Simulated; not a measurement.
Two members of one family (Closo-CCB3), computed with an electronic-structure code in the gas phase. Binding counts from free atoms in the multiplicity of their measured ground term, without zero-point energy. The structures are stationary points that may keep the symmetry of their start.

First: closo-1,5-C2B3 (singlet, charge 0, PBE0-D4/def2-SVP geometry).

```xyz
10

B     0.1667    0.3227    1.0011
B     0.3295    0.6002   -0.8154
C    -0.9957    0.5368   -0.0075
C     0.9956   -0.5366    0.0074
B    -0.4963   -0.9227   -0.1858
H     0.3550    0.6862    2.1264
H     0.7007    1.2755   -1.7323
H    -1.9506    1.0516   -0.0143
H     1.9506   -1.0514    0.0143
H    -1.0556   -1.9624   -0.3941
```

```tsv
level	HOMO (eV)	LUMO (eV)	gap (eV)	binding per atom (eV)
PBE-D4/def2-TZVP	-7.51	-1.46	6.06	4.55
PBE-D4/def2-TZVPD	-7.52	-1.47	6.05	4.55
B97M-V/def2-TZVP	-7.81	-1.15	6.66	4.48
B3LYP-D4/6-31G	-8.34	-0.34	8.00	4.31
BHLYP-D4/def2-TZVP	-9.77	0.49	10.25	4.31
```

Second: closo-2,3-C2B3 (singlet, charge 0, PBE0-D4/def2-SVP geometry).

```xyz
10

C     0.5360   -0.6457    0.3090
C    -0.5048    0.5345    0.5094
B    -0.9467   -0.8250   -0.0644
B     0.9634    0.8449    0.0287
B    -0.0171    0.1677   -1.0733
H     1.1531   -1.3362    0.8840
H    -0.9978    1.1024    1.2971
H    -1.8333   -1.6167   -0.0023
H     1.8490    1.5692    0.3639
H    -0.2018    0.2048   -2.2520
```

Q: What does the change do? Estimate second minus first.

A: 
```csv
level,Δ HOMO (eV),Δ LUMO (eV),Δ gap (eV),Δ binding per atom (eV)
PBE-D4/def2-TZVP,1.40,0.10,-1.30,-0.23
PBE-D4/def2-TZVPD,1.40,0.07,-1.33,-0.23
B97M-V/def2-TZVP,1.50,0.00,-1.49,-0.25
B3LYP-D4/6-31G,1.58,0.04,-1.54,-0.28
BHLYP-D4/def2-TZVP,1.77,0.15,-1.62,-0.28
```

Time and hardware: 20 timed runs behind this (inputs of 10 atoms) took 0.25 to 64 s of wall time each (median 4.6 s), on 2 to 4 threads of AMD EPYC 9R45 or Arm Neoverse N1. Of these: B3LYP-D4/6-31G single point (2 runs), 0.25 to 1.4 s each; PBE-D4/def2-TZVP single point (6 runs), 0.75 to 19 s each; PBE-D4/def2-TZVPD single point (4 runs), 0.85 to 64 s each; PBE0-D4/def2-SVP relaxation (2 runs), 4.9 to 15 s each. The times give a sense of scale, and aren't a controlled comparison. The hosts were shared, and the program was a development build.
